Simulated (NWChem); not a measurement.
System: BNH₄OCl₂; SMILES of its parts N.OB(Cl)Cl

NWChem input:

```
start job
memory heap 200 mb stack 900 mb global 1100 mb
geometry units angstroms
  B     -0.196079     0.172190    -0.308487
  Cl     1.568473     0.564163     0.131664
  Cl    -1.043295    -0.698313     1.104799
  O     -0.912369     1.176789    -0.923941
  H     -1.056187     1.975234    -0.420140
  N     -0.053586    -1.010749    -1.444754
  H     -0.972932    -1.168813    -1.855733
  H      0.283386    -1.864742    -1.002135
  H      0.603410    -0.703847    -2.161354
end
basis spherical
  * library def2-svp
end
dft
  xc pbe0
  iterations 150
end
driver
  maxiter 120
end
task dft optimize
task dft freq
```

Output (shortened):

```
             Northwest Computational Chemistry Package (NWChem) 7.3.0
             --------------------------------------------------------

 C1  symmetry detected

                             Geometry "geometry" -> ""
                             -------------------------

 Output coordinates in angstroms (scale by  1.889725989 to convert to a.u.)

  No.       Tag          Charge          X              Y              Z
 ---- ---------------- ---------- -------------- -------------- --------------
    1 B                    5.0000    -0.31338059     0.00183481     0.17694715
    2 Cl                  17.0000     0.73432168     1.52957208     0.00560461
    3 Cl                  17.0000     0.73458899    -1.53018966     0.01084921
    4 O                    8.0000    -1.23558504     0.00234067     1.20194122
    5 H                    1.0000    -0.89192962     0.05034772     2.09166576
    6 N                    7.0000    -1.20835087    -0.00568837    -1.20498021
    7 H                    1.0000    -1.92518136    -0.72484681    -1.11525714
    8 H                    1.0000    -0.60250925    -0.21249480    -1.99804564
    9 H                    1.0000    -1.64182177     0.90941187    -1.32348196

 Effective nuclear repulsion energy (a.u.)     285.6082769625

                                Z-matrix (autoz)
                                --------

 Units are Angstrom for bonds and degrees for angles

      Type          Name      I     J     K     L     M      Value
      ----------- --------  ----- ----- ----- ----- ----- ----------
    1 Stretch                  1     2                       1.86038
    2 Stretch                  1     3                       1.86358
    3 Stretch                  1     4                       1.37879
    4 Stretch                  1     6                       1.64644
    5 Stretch                  4     5                       0.95499
    6 Stretch                  6     7                       1.01936
    7 Stretch                  6     8                       1.01920
    8 Stretch                  6     9                       1.01948
    9 Bend                     1     4     5               116.86717
   10 Bend                     1     6     7               108.15576
   11 Bend                     1     6     8               109.32483
   12 Bend                     1     6     9               108.94040
   13 Bend                     2     1     3               110.49917
   14 Bend                     2     1     4               116.41301
   15 Bend                     2     1     6               103.44864
   16 Bend                     3     1     4               116.27509
   17 Bend                     3     1     6               103.12712
   18 Bend                     4     1     6               105.09360
   19 Bend                     7     6     8               110.08113
   20 Bend                     7     6     9               110.15123
   21 Bend                     8     6     9               110.14708
   22 Torsion                  2     1     4     5         -63.28502
   23 Torsion                  2     1     6     7        -170.32828
   24 Torsion                  2     1     6     8          69.80969
   25 Torsion                  2     1     6     9         -50.60340
   26 Torsion                  3     1     4     5          69.65838
   27 Torsion                  3     1     6     7          74.48967
   28 Torsion                  3     1     6     8         -45.37236
   29 Torsion                  3     1     6     9        -165.78544
   30 Torsion                  4     1     6     7         -47.76595
   31 Torsion                  4     1     6     8        -167.62798
   32 Torsion                  4     1     6     9          71.95894
   33 Torsion                  5     4     1     6        -177.04570

                           NWChem Geometry Optimization
                           ----------------------------

 maximum gradient threshold         (gmax) =   0.000450
 rms gradient threshold             (grms) =   0.000300
 maximum cartesian step threshold   (xmax) =   0.001800
 rms cartesian step threshold       (xrms) =   0.001200
 fixed trust radius                (trust) =   0.300000
 source of zmatrix                         =   autoz

          -------------------
          Energy Minimization
          -------------------

 Using diagonal initial Hessian
 Scaling for Hessian diagonals: bonds = 1.00  angles = 0.25  torsions = 0.10

          --------
          Step   0

                                 NWChem DFT Module
                                 -----------------

 Summary of "ao basis" -> "ao basis" (spherical)
 ------------------------------------------------------------------------------
       Tag                 Description            Shells   Functions and Types
 ---------------- ------------------------------  ------  ---------------------
 B                          def2-svp                 6       14   3s2p1d
 Cl                         def2-svp                 8       18   4s3p1d
 O                          def2-svp                 6       14   3s2p1d
 H                          def2-svp                 3        5   2s1p
 N                          def2-svp                 6       14   3s2p1d

            General Information
            -------------------
          SCF calculation type: DFT
          Wavefunction type:  closed shell.
          No. of atoms     :     9
          No. of electrons :    58
           Alpha electrons :    29
            Beta electrons :    29
          Charge           :     0
          Spin multiplicity:     1
          Use of symmetry is: off; symmetry adaption is: off
          Maximum number of iterations: 150
          AO basis - number of functions:    98
                     number of shells:    46
          Convergence on energy requested:  1.00D-06
          Convergence on density requested:  1.00D-05
          Convergence on gradient requested:  5.00D-04

[...]

      ----------------------
      Optimization converged
      ----------------------

  Step       Energy      Delta E   Gmax     Grms     Xrms     Xmax
  ---- ---------------- -------- -------- -------- -------- --------
@   14   -1076.91954428 -6.4D-08  0.00003  0.00001  0.00029  0.00062
                                     ok       ok       ok       ok

                                Z-matrix (autoz)
                                --------

 Units are Angstrom for bonds and degrees for angles

[...]

 Rotational Constants
 --------------------
 A=   0.116064 cm-1  (  0.166986 K)
 B=   0.076691 cm-1  (  0.110338 K)
 C=   0.065359 cm-1  (  0.094035 K)

 Temperature                      =   298.15K
 frequency scaling parameter      =   1.0000

 Zero-Point correction to Energy  =   38.732 kcal/mol  (  0.061723 au)
 Thermal correction to Energy     =   42.946 kcal/mol  (  0.068440 au)
 Thermal correction to Enthalpy   =   43.539 kcal/mol  (  0.069383 au)

 Total Entropy                    =   81.232 cal/mol-K
   - Translational                =   40.116 cal/mol-K (mol. weight = 114.9763)
   - Rotational                   =   27.407 cal/mol-K (symmetry #  =        1)
   - Vibrational                  =   13.709 cal/mol-K

 Cv (constant volume heat capacity) =   22.466 cal/mol-K
   - Translational                  =    2.979 cal/mol-K
   - Rotational                     =    2.979 cal/mol-K
   - Vibrational                    =   16.507 cal/mol-K

[normal modes left out]

 ----------------------------------------------------------------------------
 Normal Eigenvalue ||           Projected Infra Red Intensities
  Mode   [cm**-1]  || [atomic units] [(debye/angs)**2] [(KM/mol)] [arbitrary]
 ------ ---------- || -------------- ----------------- ---------- -----------
    1       -0.000 ||    0.000394           0.009         0.384       0.060
    2       -0.000 ||    0.001127           0.026         1.098       0.171
    3       -0.000 ||    0.006679           0.154         6.511       1.015
    4        0.000 ||    0.002193           0.051         2.138       0.333
    5        0.000 ||    0.000614           0.014         0.599       0.093
    6        0.000 ||    0.001632           0.038         1.591       0.248
    7      127.965 ||    0.001517           0.035         1.478       0.230
    8      193.075 ||    0.019127           0.441        18.646       2.907
    9      220.629 ||    0.007318           0.169         7.134       1.112
   10      283.013 ||    0.093836           2.165        91.476      14.260
   11      312.495 ||    0.009849           0.227         9.601       1.497
   12      376.825 ||    0.027940           0.645        27.237       4.246
   13      378.611 ||    0.028812           0.665        28.088       4.378
   14      522.358 ||    0.015631           0.361        15.238       2.375
   15      660.971 ||    0.138524           3.196       135.040      21.051
   16      749.323 ||    0.074686           1.723        72.808      11.350
   17      868.288 ||    0.021200           0.489        20.667       3.222
   18      964.720 ||    0.270837           6.248       264.026      41.158
   19     1080.754 ||    0.242239           5.589       236.146      36.812
   20     1221.762 ||    0.268464           6.194       261.712      40.797
   21     1320.868 ||    0.224416           5.177       218.771      34.104
   22     1594.068 ||    0.029229           0.674        28.494       4.442
   23     1595.609 ||    0.023832           0.550        23.233       3.622
   24     3474.501 ||    0.023786           0.549        23.188       3.615
   25     3601.183 ||    0.062511           1.442        60.938       9.499
   26     3619.844 ||    0.078782           1.818        76.801      11.972
   27     3939.249 ||    0.101538           2.343        98.985      15.430
 ----------------------------------------------------------------------------
```

Level: PBE0/def2-SVP.
